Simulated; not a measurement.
Reactions of H$_{7}$InNSbSi (`[NH2][Sb]([SiH3])[InH2]`).

Program: an electronic-structure code. Geometries: PBE0-D4/def2-TZVP. ΔE: electronic, gas phase. CCSD(T)/CBS is the MP2 limit (def2-TZVPP, def2-QZVPP) plus CCSD(T) − MP2 in def2-TZVPP, frozen cores. This one scheme is used for every species. Functionals use def2-TZVPP. Elements past krypton have def2 core potentials. For In, Sb, Se outer-core shells are correlated without core-valence functions, which leaves a few kJ/mol of doubt a bond. Scalar relativity is left out up to krypton. Each species was taken in one conformer, which may not be the lowest.

| reaction | B97M-V (kJ/mol) | revPBE-D4 (kJ/mol) | ωB97X-V (kJ/mol) |
| --- | --- | --- | --- |
| `[NH2][Sb]([SiH3])[InH2]` + H₂Se → `[SeH][InH2]` + `[NH2][SbH][SiH3]` | -41 | -29 | -38 |
| `[NH2][Sb]([SiH3])[InH2]` + `N=C=O` → `O=C=[N][InH2]` + `[NH2][SbH][SiH3]` | 0 | 19 | 1 |
| `[NH2][Sb]([SiH3])[InH2]` + H₂O → `[OH][InH2]` + `[NH2][SbH][SiH3]` | 33 | 50 | 39 |
| `[NH2][Sb]([SiH3])[InH2]` + `OBF` → `FB[O][InH2]` + `[NH2][SbH][SiH3]` | 13 | 33 | 18 |

(1) Give the CCSD(T)/CBS values in the same order. (An estimate is asked.)

Largest T1 diagnostic: 0.018, for `N=C=O`.

Answers

(1) Computed: -23, 18, 61, 34 kJ/mol.

Wall-clock times of runs on species here: PBE0-D4/def2-TZVP vibrational analysis (10 runs), 0.8 s to 4.4 min each. They ran on 2 to 4 threads of various AMD EPYC, Arm Neoverse and Intel Xeon processors (where recorded), plus one NVIDIA H100 GPU for one of the runs. Some shared hosts and GPUs; development build.
